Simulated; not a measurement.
Caution: the highest occupied level lies above zero: the isolated polyanion is unbound against loss of an electron, or held by its Coulomb barrier alone, so the level follows the basis.  The multiplicity was assumed; other spin states weren't computed. def2 core potentials replace the inner electrons of W.

B3LYP has the VWN-RPA correlation part, as in Gaussian. 

Cartesian coordinates (Å):
```xyz
29

Ti     1.5426     0.1947     0.2580
W     -0.6292     2.5505     0.1253
W     -0.7319     0.1966     2.5186
W     -3.0368     0.1796     0.0465
W     -0.6300    -2.1979     0.1657
W     -0.5273     0.1539    -2.2253
O      1.2088     2.0983     0.2066
O      1.1256     0.1911     2.1457
O      1.1894    -1.7598     0.2297
O      1.2726     0.1475    -1.7095
O     -0.7511     2.0892     2.0228
O     -2.5373     2.0588     0.0608
O     -0.6055     2.0571    -1.7636
O     -2.6181     0.2052     1.9453
O     -0.7693    -1.7000     2.0563
O     -2.5526    -1.6874     0.0936
O     -2.4715     0.1731    -1.7981
O     -0.6317    -1.7368    -1.7351
O      3.3916     0.0037     0.1492
C      4.0596    -0.8734    -0.6859
H      3.7717    -1.9374    -0.4869
H      5.1749    -0.7939    -0.5598
H      3.8264    -0.6797    -1.7641
O     -0.6607     4.2975     0.1094
O     -0.8389     0.2126     4.2626
O     -4.7819     0.1861    -0.0219
O     -0.6777    -3.9451     0.1792
O     -0.4996     0.1388    -3.9730
O     -0.6122     0.1768     0.1478
```
Charge -3, spin multiplicity 1.

### Question
What is the computed total energy and HOMO (unnamed code with B3LYP-D3(BJ)/def2-SVP // PBE-D3(BJ)/def2-SVP)?

### Answer

- total energy = -2654.5143 Ha
- HOMO = 1.74 eV
